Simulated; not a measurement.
Q: Valence configurations of Th2+ (all share [Rn]). Calculated with a radial shooting solver on a logarithmic mesh with Libxc functionals: non-relativistic Kohn-Sham, BLYP, spin-polarised, spherical densities, point nucleus; open shells are filled with parallel spins first (spin-orbit coupling, left out, can overturn this in heavy ions); relativity is left out, which matters for an element this heavy. Order these by energy: 6d2; 5f0.5 6d0.5 7s1; 5f1.5 6d0.5; 5f2; 6d1 7s1; 5f1 7s1; 5f1 7p1; 5f1 6d1; 6d1 7p1.

A: From the lowest, in eV above it: 5f2 0.000; 5f1.5 6d0.5 1.283; 5f1 6d1 3.056; 5f1 7s1 5.327; 5f0.5 6d0.5 7s1 8.006; 6d2 8.175; 5f1 7p1 8.472; 6d1 7s1 11.237; 6d1 7p1 14.569. NIST lists [Rn] 5f1 6d1 as the ground configuration; this level of theory puts 5f2 lower, by 3.056 eV. The energies are those of spherical high-spin densities, not of single terms. Relativity is left out, which favours d and f over s occupation in heavy atoms.

Time and hardware: 9 timed runs behind this took 0.23 to 0.26 s of wall time each (median 0.25 s), on one thread (processor not recorded).
